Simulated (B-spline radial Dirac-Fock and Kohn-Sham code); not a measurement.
**Scattering functions of S²⁻**

System: S²⁻, 1s2 2s2 2p6 3s2 3p6, inside a Watson sphere of charge +2 and radius 1.564 Å (a model of the Madelung potential; inside it an electron's potential energy is lowered by 18.4 eV).

Input file task.json (cfg lists n, l and occupation; rrms is the nuclear radius in fm):

```json
{"items": [{
  "Z": 16,
  "q": -2,
  "cfg": [[1, 0, 2], [2, 0, 2], [2, 1, 6], [3, 0, 2], [3, 1, 6]],
  "A": 32,
  "rrms": 3.2611,
  "watson": [2, 1.564],
  "do": ["scatter"],
  "s": [0.0, 0.08, 0.1, 0.13, 0.16, 0.2, 0.25, 0.3, 0.37, 0.46, 0.57, 0.71, 0.88, 1.08, 1.34, 1.66, 2.05, 2.54, 3.14, 3.88, 4.8, 5.94, 7.34],
  "pz": [0, 0.1, 0.2, 0.3, 0.4, 0.5, 0.6, 0.8, 1.0, 1.2, 1.4, 1.6, 1.8, 2.0, 2.5, 3.0, 4.0, 5.0, 7.0, 10.0, 15.0, 20.0, 30.0, 40.0, 60.0, 100.0],
  "hv_scatter": [1000, 8047.8, 10000, 20000, 30000, 50000, 100000, 200000]
}]}
```

Command: `python xray_run.py task.json out`

Model: configuration-average Dirac-Fock orbitals. Program: a B-spline atomic structure program. f₀ is the Fourier transform of the spherical electron density, S the Waller-Hartree incoherent function, and s = sin θ/λ. The electron scattering factor follows from the Mott-Bethe formula f_e = 0.023934 Å⁻¹·(Z − f₀)/s².

```
s (Å⁻¹)      f₀       S  f_e (Å)
      0  18.000   0.000        –
   0.08  16.052   2.275   -0.196
    0.1  15.175   3.135    1.975
   0.13  13.816   4.335    3.093
   0.16  12.542   5.389    3.233
    0.2  11.117   6.592    2.922
   0.25   9.814   7.809    2.369
    0.3   8.931   8.732    1.880
   0.37   8.105   9.665    1.380
   0.46   7.333  10.577    0.980
   0.57   6.493  11.557    0.700
   0.71   5.441  12.685    0.501
   0.88   4.267  13.824    0.363
   1.08   3.182  14.813    0.263
   1.34   2.278  15.643    0.183
   1.66   1.703  16.238    0.124
   2.05   1.382  16.682    0.083
   2.54   1.167  17.072    0.055
   3.14   0.962  17.414    0.037
   3.88   0.737  17.681    0.024
    4.8   0.513  17.854    0.016
   5.94   0.324  17.944    0.011
   7.34   0.188  17.982    0.007
```

f₀ starts at the number of electrons, 18, and has fallen to half at s ≈ 0.30 Å⁻¹. The sum of ⟨r²⟩ over the electrons is 47.63 bohr². For an ion f_e diverges as s goes to zero, because of the net charge.

Values without a named source are computed, but for edge energies of neutral atoms, which are taken from tables.
